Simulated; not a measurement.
Stretching the Al1–I4 bond in AlH2I (SMILES [AlH2][I]) (multiplicity 1 held, fragments rigid). Energies count from the point at 2.485 Å.
Geometry at that point (charge 0, multiplicity 1):
```xyz
4

Al    -1.02949    -1.59301     0.26750
H     -0.51933    -2.62382     1.33719
H     -2.32698    -1.78051    -0.59761
I      0.30622     0.47384    -0.07957
```

R- and RO- levels are restricted; in cc, def2 and unpolarised 6-31G sets they are followed outwards from rest. Unrestricted levels (U-) break spin symmetry where that is lower. Curves can end on different states.

Frozen-core correlation. Filled d and f shells under p-block atoms count as core.

The values were computed with an electronic-structure code (Gaussian orbitals). Each number belongs to the level named beside it. In def2 rows elements past Kr take small-core potentials, without spin–orbit coupling.

One of these levels gives 69.23 kcal/mol for the energy at R = 7.953 Å. Which?
(A) R-CCSD(T)/def2-TZVPP
(B) U-PBE/def2-TZVPP
(C) U-HF/def2-TZVPP

C, U-HF/def2-TZVPP. The others give 85.39 (U-PBE/def2-TZVPP), 25.61 (R-CCSD(T)/def2-TZVPP). The R-CCSD(T) value lies far too low because restricted coupled cluster has turned over at this distance: that is a failure of the method on a closed-shell reference, not the true energy of breaking the bond.

Doubts at one or more of the structures used: a spin-contaminated determinant (U-HF/def2-TZVPP, U-PBE/def2-TZVPP); other coupled-cluster roots lie near (R-CCSD(T)/def2-TZVPP); T1 above 0.05 (R-CCSD(T)/def2-TZVPP); a restricted determinant that unrestricted orbitals would lower (R-CCSD(T)/def2-TZVPP).

The program is a quantum-chemistry and plane-wave code.
